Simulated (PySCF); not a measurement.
Highest harmonic wavenumber (cm⁻¹) of eight compounds of closed-shell metals: PBE-D3(BJ) beside B3LYP-D3(BJ), computed with PySCF for isolated molecules in the bases named; differences from unrounded values. The eight are the first of their class met in an unordered collection, after screening for sound electronic states; none was chosen by its value. Each level has its own optimised geometry.

```tsv
molecule	basis	B3LYP-D3(BJ)	PBE-D3(BJ)	difference
Al(Cl)(Me)(vinyl) (C3H6AlCl), SMILES C=[CH][Al]([CH3])[Cl]	def2-SVP	3177	3112	-65
CH5AlS2, SMILES [CH3][Al]([SH])[SH]	def2-SVP	3122	3080	-43
Ga(F)(Me)(OMe) (C2H6FGaO), SMILES C[O][Ga]([CH3])[F]	def2-SVP	3158	3111	-47
Al(Me)(OH)(PH2) (CH6AlOP), SMILES [CH3][Al]([OH])[PH2]	def2-SVP	3926	3813	-113
Al(Cl)3(NH3) (AlCl₃H₃N), SMILES N.[Cl][Al]([Cl])[Cl] (of its parts, which are bonded in the computed structure), neutral, multiplicity 1	def2-SVP	3560	3492	-68
Cl2GaHS, SMILES [SH][Ga]([Cl])[Cl]	def2-SVP	2669	2614	-55
Al(H)2(F)(HNMe2) (C₂H₉AlFN), SMILES CNC.[F][AlH2] (of its parts, which are bonded in the computed structure), neutral, multiplicity 1	def2-SVP	3477	3397	-81
ZnBr2, SMILES [Br][Zn][Br]	def2-SVP	392	391	-1
```

PBE-D3(BJ) lies below B3LYP-D3(BJ) in 8 and above it in 0 of the eight; the mean signed difference is -59 and the largest -113 cm⁻¹.
